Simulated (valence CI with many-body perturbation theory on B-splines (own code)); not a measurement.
# Db81+: E2, M1 decay

Calculated by relativistic CI+MBPT: six valence electrons over a frozen Dirac-Fock core [Ar], a basis of 7 s, 7 p, 8 d, 6 f, 4 g, 1 h functions for each j, with the one-electron correlation potential Σ1 (screened to all orders), the two-electron term Σ2, the three-electron term Σ3, Breit, model QED; selected single and double excitations, second order for the rest, scaled by the run's own slope (own B-spline code, finite nucleus).

The last digits are not significant, and no measured levels were compared; by estimate large intervals hold to a few tenths of a per cent, small ones and those within an open d or f shell to about a per cent. Among the levels kept, up to 400 cm⁻¹ of a level comes from second order outside the variational space, and about a tenth of that is noise between levels of different J, which matters for small intervals. The list stops below the first excitations out of the core. Only levels of the ground parity were solved; by the run's estimate the other parity begins above the list, which can be wrong where configurations are misplaced.

Lines 1 to 24 of 24 in falling wavelength, among levels below 418.81 eV, chosen from the decays that carry over 1 % of a level's rate. Wavelengths and rates use the calculated energies. Electric multipoles are in the length gauge with retardation, E1 and E2 with the static RPA response of the core. M1 uses the relativistic operator with retardation. S is in atomic units (e²a₀⁴ for E2 and M2, e²a₀⁶ for E3), for M1 in squared Bohr magnetons. Weak lines are less certain than strong ones. Lines between different terms over intervals too small for the method are left out, as are lines whose strength nearly cancels. The highest levels of a list are the least certain.

Levels are named by their leading jj configuration (3d3/2^4 stands for four electrons in 3d with j = 3/2), which in mixed levels can hold well under half, so a name can repeat and another be missing. Letters in brackets count levels of one name in rising energy.

| λ vac (nm) | Upper | Lower | Type | A (s⁻¹) | S (a.u.) |
| --- | --- | --- | --- | --- | --- |
| 86.46 | (3d3/2^4 3d5/2^2) J=2 | (3d3/2^4 3d5/2^2) J=4 | E2 | 1.02e-01 | 2.19e-04 |
| 41.93 | (3d3/2^3 3d5/2^3) J=0 | (3d3/2^3 3d5/2^3) J=1 [a] | M1 | 1.58e+05 | 4.32e-01 |
| 36.64 | (3d3/2^4 3d5/2^2) J=0 | (3d3/2^4 3d5/2^2) J=2 | E2 | 2.92e+01 | 1.72e-04 |
| 25.33 | (3d3/2^3 3d5/2^3) J=4 [b] | (3d3/2^3 3d5/2^3) J=4 [a] | M1 | 7.37e+04 | 3.99e-01 |
| 3.917 | (3d3/2^3 3d5/2^3) J=1 [a] | (3d3/2^4 3d5/2^2) J=0 | M1 | 9.42e+07 | 6.30e-01 |
| 3.630 | (3d3/2^3 3d5/2^3) J=3 [a] | (3d3/2^4 3d5/2^2) J=2 | M1 | 1.51e+08 | 1.88e+00 |
| 3.539 | (3d3/2^3 3d5/2^3) J=1 [a] | (3d3/2^4 3d5/2^2) J=2 | M1 | 5.67e+08 | 2.80e+00 |
| 3.494 | (3d3/2^3 3d5/2^3) J=4 [a] | (3d3/2^4 3d5/2^2) J=4 | M1 | 4.82e+08 | 6.86e+00 |
| 3.483 | (3d3/2^3 3d5/2^3) J=3 [a] | (3d3/2^4 3d5/2^2) J=4 | M1 | 4.16e+08 | 4.57e+00 |
| 3.447 | (3d3/2^3 3d5/2^3) J=1 [b] | (3d3/2^4 3d5/2^2) J=0 | M1 | 2.26e+08 | 1.03e+00 |
| 3.411 | (3d3/2^3 3d5/2^3) J=6 | (3d3/2^4 3d5/2^2) J=4 | E2 | 3.56e+04 | 1.91e-05 |
| 3.397 | (3d3/2^3 3d5/2^3) J=2 [a] | (3d3/2^4 3d5/2^2) J=2 | M1 | 2.92e+08 | 2.12e+00 |
| 3.395 | (3d3/2^3 3d5/2^3) J=5 | (3d3/2^4 3d5/2^2) J=4 | M1 | 1.01e+08 | 1.62e+00 |
| 3.379 | (3d3/2^3 3d5/2^3) J=3 [b] | (3d3/2^4 3d5/2^2) J=2 | M1 | 4.72e+07 | 4.73e-01 |
| 3.263 | (3d3/2^3 3d5/2^3) J=0 | (3d3/2^4 3d5/2^2) J=2 | E2 | 9.74e+05 | 3.22e-05 |
| 3.252 | (3d3/2^3 3d5/2^3) J=3 [b] | (3d3/2^4 3d5/2^2) J=4 | M1 | 1.03e+08 | 9.23e-01 |
| 3.184 | (3d3/2^3 3d5/2^3) J=4 [b] | (3d3/2^4 3d5/2^2) J=2 | E2 | 4.87e+04 | 1.28e-05 |
| 3.156 | (3d3/2^3 3d5/2^3) J=3 [c] | (3d3/2^4 3d5/2^2) J=2 | M1 | 6.29e+07 | 5.13e-01 |
| 3.150 | (3d3/2^3 3d5/2^3) J=1 [b] | (3d3/2^4 3d5/2^2) J=2 | M1 | 1.18e+07 | 4.12e-02 |
| 3.145 | (3d3/2^3 3d5/2^3) J=2 [b] | (3d3/2^4 3d5/2^2) J=2 | M1 | 3.10e+07 | 1.79e-01 |
| 3.070 | (3d3/2^3 3d5/2^3) J=4 [b] | (3d3/2^4 3d5/2^2) J=4 | M1 | 3.35e+06 | 3.23e-02 |
| 3.070 | (3d3/2^3 3d5/2^3) J=4 [b] | (3d3/2^4 3d5/2^2) J=4 | E2 | 2.04e+05 | 4.48e-05 |
| 3.045 | (3d3/2^3 3d5/2^3) J=3 [c] | (3d3/2^4 3d5/2^2) J=4 | M1 | 4.40e+07 | 3.22e-01 |
| 3.034 | (3d3/2^3 3d5/2^3) J=2 [b] | (3d3/2^4 3d5/2^2) J=4 | E2 | 4.53e+05 | 5.20e-05 |

The calculation behind this took 3.7 min (wall time) on one thread of Intel Xeon at 2.3 GHz. The host was shared, so the time is rough.
